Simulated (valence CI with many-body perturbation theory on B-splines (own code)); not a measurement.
**Valence orbitals of Rf63+**

Computed by relativistic CI+MBPT: five valence electrons over a frozen Dirac-Fock core [Kr], a basis of 7 s, 7 p, 8 d, 6 f, 4 g, 1 h functions for each j, with the one-electron correlation potential Σ1, the two-electron term Σ2, the three-electron term Σ3, Breit, model QED; selected CI, second order for the rest, scaled by the run's own slope (own B-spline code, finite nucleus).

The last digits are not significant, and no measured levels were compared; by estimate large intervals hold to a few tenths of a per cent, small ones and those within an open d or f shell to about a per cent. Excitations out of the core, of the other parity, are not computed and may begin above about 225 eV (a cautious bound); beyond it only levels of the ground parity were kept, without lifetimes.

These are the spectroscopic orbitals of the CI (the correlating ones are not listed), shaped by the core and the other valence electrons. h is the expectation value of the core's Dirac-Fock operator, without the valence repulsion; Σ1 is computed up to l = 3 at one energy for each symmetry, that of its lowest orbital but kept below the first core excitation, so for empty shells it is not the orbital's own correlation shift; Breit and QED include the response of the core.

```tsv
Orbital	h (hartree)	Σ1 (cm⁻¹)	Breit (cm⁻¹)	QED (cm⁻¹)	⟨r⟩ (bohr)
5s1/2	-125.05	-13587	24858	18057	0.4217
6s1/2	-82.132	-5487	13119	9771	0.6419
7s1/2	-58.099	-2888	7616	5822	0.9100
5p1/2	-121.51	-14319	37763	3198	0.4207
6p1/2	-80.192	-5958	20419	1765	0.6441
7p1/2	-56.925	-3178	11822	1062	0.9156
5p3/2	-111.54	-10659	17432	3639	0.4612
6p3/2	-74.802	-4749	9771	2063	0.6923
7p3/2	-53.679	-2614	6887	1262	0.9725
4d3/2	-175.09	-26368	37219	-2236	0.2565
5d3/2	-106.37	-13063	16785	-775	0.4514
6d3/2	-71.949	-6092	9191	-396	0.6915
4d5/2	-170.86	-24300	23609	-314	0.2644
5d5/2	-104.41	-12633	10879	62.9	0.4609
6d5/2	-70.863	-5832	6039	58.5	0.7029
4f5/2	-158.9	-50778	14854	-2640	0.2364
5f5/2	-99.12	-12833	6601	-1023	0.4411
4f7/2	-157.56	-41022	6198	-1709	0.2398
5f7/2	-98.477	-11898	2855	-602	0.4449
5g7/2	-94.477		402	-521	0.4057
5g9/2	-94.215		-677	-330	0.4077
```

Among the shells of the start configuration 4d5, Σ1 is largest in size for 4d3/2, where it is 0.069 % of h.

Lowest root of each symmetry, sizes in configuration state functions:

| J | Parity | Roots | Reference | Variational | Second order | Change by selected CI (cm⁻¹) | Change by second order (cm⁻¹) |
| --- | --- | --- | --- | --- | --- | --- | --- |
| 1/2 | even | 4 | 77 | 20887 | 181782 | -12218 | -22 |
| 3/2 | even | 7 | 141 | 26621 | 358704 | -10694 | -52 |
| 5/2 | even | 10 | 183 | 27348 | 484941 | -10732 | -110 |
| 7/2 | even | 7 | 192 | 25074 | 536277 | -10426 | -185 |
| 9/2 | even | 5 | 181 | 25456 | 550579 | -11066 | -179 |
| 11/2 | even | 3 | 150 | 25717 | 400705 | -10555 | -62 |
| 13/2 | even | 1 | 112 | 19524 | 323578 | -10443 | -28 |
| 1/2 | odd | 3 | 27 | 31978 | 297876 | -19354 | -26 |
| 3/2 | odd | 5 | 48 | 30656 | 657268 | -17494 | -91 |
| 5/2 | odd | 7 | 61 | 30033 | 744040 | -20625 | -110 |
| 7/2 | odd | 7 | 63 | 30037 | 845213 | -22261 | -187 |
| 9/2 | odd | 5 | 54 | 29346 | 852954 | -20231 | -246 |
| 11/2 | odd | 4 | 42 | 29983 | 780153 | -19200 | -208 |
| 13/2 | odd | 2 | 28 | 30625 | 653572 | -19005 | -108 |
| 15/2 | odd | 2 | 15 | 30768 | 284857 | -19445 | -115 |

The calculation behind this took 3.8 min of wall time on one thread of Intel Xeon at 2.3 GHz. The host was shared with other jobs, which can slow a run.
